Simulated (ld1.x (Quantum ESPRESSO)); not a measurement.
# PW91 PAW dataset for plutonium, scalar-relativistic all-electron reference.

* Element: Pu (Z = 94)
* Generator: ld1.x (Quantum ESPRESSO) 7.5
* Type: PAW
* Functional: PW91
* Relativity: scalar-relativistic
* Frozen core: [Xe] 4f14
* Valence charge: 26
* Reference configuration: 5d10 5f6 6s2 6p6 6d0 7s2 7p0
* Partial waves: 6s (bound): rcut 1.80, rcutus 1.95 bohr; 7s (bound): rcut 1.80, rcutus 1.95 bohr; 6p (bound): rcut 2.70, rcutus 3.30 bohr; 7p (bound, empty): rcut 2.70, rcutus 3.30 bohr; 5d (bound): rcut 1.25, rcutus 1.40 bohr; 6d (bound, empty): rcut 1.25, rcutus 1.40 bohr; 5f (bound): rcut 0.90, rcutus 1.20 bohr; 5f channel at 3.85 Ry: rcut 0.90, rcutus 1.20 bohr
* Local potential: all-electron potential smoothed inside 1.95 bohr (lloc = -1)
* Core correction: Bessel-smoothed model core, default radius (core density twice the valence density)
* Augmentation charge: PSQ, inside the norm-conserving radii

All-electron outer shells of the reference configuration (PW91, scalar-relativistic, ld1.x):

```tsv
shell	level (eV)	outermost node (bohr)	outermost maximum (bohr)
5s	-337.47	0.36	0.61
5p	-223.06	0.39	0.67
5d	-106.02	0.41	0.76
6s	-49.07	0.75	1.29
6p	-22.42	0.85	1.56
7s	-3.90	1.69	3.47
5f	-2.01	0.42	0.99
6d	-1.36	1.03	2.48
7p	-1.00	2.18	5.18
```

Task: Is the overlap operator S = 1 + Σ q|β⟩⟨β| positive definite (Bessel basis up to 400 Ry)?

Result: No: its lowest eigenvalue is -0.375, in the p channel, so the generalised eigenproblem breaks down once the basis is large enough.

Test run stopped at test 1 of 7 (negative rho).

The ghost test of this file was not conclusive. Its overlap operator is not positive definite in a basis up to 400 Ry (lowest eigenvalue p -0.38), so the file is unfit for use: the generalised eigenproblem breaks down once the basis is large enough, and its test numbers describe a broken file.

Cost: the run behind this took 2.6 s (wall time) on one thread (processor not recorded).
